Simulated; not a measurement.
The numbers below are computed, except where a source is named.
Tc+, configuration [Kr] 4d5 5s1.

Level of theory: scalar-relativistic Kohn-Sham, LDA (Slater exchange, Perdew-Wang correlation), spin-polarised, spherical densities, finite nucleus; open shells are filled with parallel spins first (spin-orbit coupling, left out, can overturn this in heavy ions); Fermi nuclear charge, rms radius 4.4112 fm (a radial shooting solver on a logarithmic mesh with Libxc functionals).

Energy parts (eV):
| part | energy |
|---|---|
| total | -116493.593 |
| kinetic | 120251.207 |
| electron-nucleus | -280565.308 |
| Hartree | 47190.228 |
| exchange-correlation | -3369.719 |

Orbitals (lengths in bohr, moments of r in powers of bohr; r(max) is where P^2 peaks):
| orbital | occ. | eigenvalue (eV) | <r> | r(max) |
|---|---|---|---|---|
| 1s up | 1 | -20846.75 | 0.03432 | 0.02231 |
| 1s down | 1 | -20846.72 | 0.03432 | 0.02231 |
| 2s up | 1 | -2981.298 | 0.1498 | 0.1263 |
| 2s down | 1 | -2980.666 | 0.1498 | 0.1263 |
| 2p up | 3 | -2670.957 | 0.1304 | 0.1009 |
| 2p down | 3 | -2670.460 | 0.1304 | 0.1008 |
| 3s up | 1 | -524.7186 | 0.4163 | 0.3728 |
| 3s down | 1 | -524.2506 | 0.4162 | 0.3728 |
| 3p up | 3 | -422.8799 | 0.4170 | 0.3659 |
| 3p down | 3 | -422.3715 | 0.4169 | 0.3660 |
| 3d up | 5 | -257.5429 | 0.3995 | 0.3108 |
| 3d down | 5 | -256.8705 | 0.3992 | 0.3109 |
| 4s up | 1 | -81.9429 | 1.059 | 0.9492 |
| 4s down | 1 | -78.8725 | 1.054 | 0.9452 |
| 4p up | 3 | -54.0550 | 1.174 | 1.023 |
| 4p down | 3 | -50.7761 | 1.168 | 1.018 |
| 4d up | 5 | -15.3977 | 1.663 | 1.274 |
| 5s up | 1 | -12.4311 | 2.945 | 2.575 |
| 4d down | 0 | -11.9393 | 1.699 | 1.266 |
| 5s down | 0 | -9.9913 | 3.148 | 2.676 |
| 5p up | 0 | -7.5542 | 3.648 | 3.144 |
| 5p down | 0 | -5.8490 | 4.084 | 3.429 |
| 6s up | 0 | -3.1759 | 7.196 | 6.538 |
| 6s down | 0 | -2.8122 | 7.863 | 7.171 |

The highest occupied level is 5s up at -12.431 eV. Summed over all electrons, <r^2> = 42.13 bohr^2, which gives a Langevin (diamagnetic) susceptibility term of -33.4 x 10^-6 cm^3/mol. The spin density at the nucleus is 14.81 e/bohr^3 (1s -0.02, 2s -0.89, 3s 0.07, 4s -2.53, 5s 18.18). The electron density at the nucleus is 1.018e+05 e/bohr^3 (large components only). The density falls to 0.001 e/bohr^3 at r = 4.16 bohr. Spin moment in Bohr magnetons: 6.

The run behind this needed 0.17 s of wall time on one thread (processor not recorded).
